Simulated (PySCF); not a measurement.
## Ions at one geometry of [Ac(NH3)]3+

PySCF 2.14.0, RKS PBE0, Ac Stuttgart RSC 1997 with ECP60, N def2-SVP, H def2-SVP; non-relativistic Hamiltonian with scalar-relativistic core potentials where named; density fitting; no spin-orbit coupling; singlets restricted, open shells unrestricted. The geometry is relaxed for charge +3, singlet, vacuum:

```xyz
5

Ac    0.0000    0.0000   -0.1306
N     0.0000    0.0000    2.4172
H     0.9351    0.0000    2.8771
H    -0.4676    0.8098    2.8771
H    -0.4675   -0.8098    2.8771
```

Energies count from the relaxed state; an electron taken off or put on is at rest in vacuum. Charges and spins are Mulliken's.

```
                     state  energy (eV)  spin squared  charge on Ac1 (e)  spin on Ac1 (e)  dipole about the centre of mass (D)
charge +3, singlet, vacuum         0.00          0.00               2.53             0.00                                 4.13
charge +2, doublet, vacuum       -15.67          0.75               1.65             1.00                                 3.76
```

Task: What does the state charge +4, doublet, vacuum give?

Result: energy (eV) 28.88, spin squared 0.75, charge on Ac1 (e) 2.86, spin on Ac1 (e) 0.07, dipole about the centre of mass (D) 12.10.

With an electron taken off (doublet) the charges change, summed by element, by Ac +0.32 e, N +0.36 e, H +0.32 e. The vertical ionisation energy is 28.88 eV, against −ε(HOMO) = 26.05 eV of the relaxed state. The level lies 2.8 eV too high, as is usual for semilocal functionals and global hybrids, which keep a self-interaction error.

With an electron put on (doublet) the charges change, summed by element, by Ac -0.88 e, N +0.01 e, H -0.13 e. The vertical electron affinity is 15.67 eV, against −ε(LUMO) = 17.92 eV of the relaxed state.

Open shells may have lower solutions than those found.

Cost: 5 timed runs behind this (inputs of 5 atoms) took 3.2 to 47 s of wall time each (median 16 s), on 2 threads of Arm Neoverse V1. The hosts were shared with other jobs, which can slow a run.
